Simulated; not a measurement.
The same ligand exchange along the group B, Al, Ga, In.

Program: an electronic-structure code. Geometries: PBE0-D4/def2-TZVP. ΔE: electronic, gas phase. CBS: MP2 limit from def2 TZ/QZ plus the TZ coupled-cluster correction, frozen cores. This one scheme is used for every species. DFT in def2-TZVPP. def2 core potentials past Kr. For Ga, In, Se outer-core shells are correlated without core-valence functions, which leaves a few kJ/mol of doubt a bond. Scalar relativity is left out up to krypton. One conformer a species, not always the lowest.

| reaction | RPA@PBE/def2-TZVPP (kJ/mol) |
| --- | --- |
| `CCB(F)F` + `C[SeH]` → `C[Se]B(F)F` + `CC` | -50 |
| `C[CH2][Al]([F])[F]` + `C[SeH]` → `C[Se][Al]([F])[F]` + `CC` | -112 |
| `C[CH2][Ga]([F])[F]` + `C[SeH]` → `C[Se][Ga]([F])[F]` + `CC` | -98 |
| `C[CH2][In]([F])[F]` + `C[SeH]` → `C[Se][In]([F])[F]` + `CC` | -106 |

Question: Give the CCSD(T)/CBS values in the same order. (Estimate.)

Answer: the program gave: -51, -120, -100, -115 kJ/mol.

Largest T1 diagnostic: 0.015, for `C[CH2][In]([F])[F]`.

Wall times of runs on species here (6 to 10 atoms): PBE0-D4/def2-TZVPP single point (10 runs), 0.65 to 4.6 s each; CCSD(T)/def2-TZVPP single point (10 runs), 6 s to 5 min each. They ran on 2 to 4 threads of Arm Neoverse V1 or Arm Neoverse V2 (where recorded). Some hosts were shared, so the times are rough. The program was a development build.
